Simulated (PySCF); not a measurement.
The scaffold silaethenyl-X carries different groups X. Isolated molecules, 0 K electronic values unless said otherwise. One relaxed conformer stands for each flexible species; it need not be the lowest. Strings in code marks are SMILES.

These are PBE0-D3(BJ)/def2-TZVP (PySCF 2.14.0) values and carry that method's errors. All candidates: neutral, multiplicity 1. Excitations are Tamm–Dancoff values on a coarser integration grid. The basis has no diffuse functions, so Rydberg states are missing or too high.

```
Quantity               Result
-------------------  --------
T1 excitation (TDA)   2.09 eV
LUMO                 -2.17 eV
S1 excitation (TDA)   3.22 eV
```

Task: Identify which member has these values.
A. `C=[SiH]C1CC1` (C–Si–C–C torsion 0°)
B. `C=[SiH]C(C)=O` (C–Si–C–O torsion 0°)
C. `C=[SiH]C(N)=O` (C–Si–C–O torsion 180°)
D. `C=[SiH]C(C)C` (C–Si–C–C torsion 125°)

Result: B, `C=[SiH]C(C)=O` (C–Si–C–O torsion 0°). The others give `C=[SiH]C1CC1` (C–Si–C–C torsion 0°): 2.78 eV, -0.70 eV, 5.47 eV; `C=[SiH]C(N)=O` (C–Si–C–O torsion 180°): 2.47 eV, -1.74 eV, 4.09 eV; `C=[SiH]C(C)C` (C–Si–C–C torsion 125°): 2.80 eV, -0.68 eV, 5.61 eV
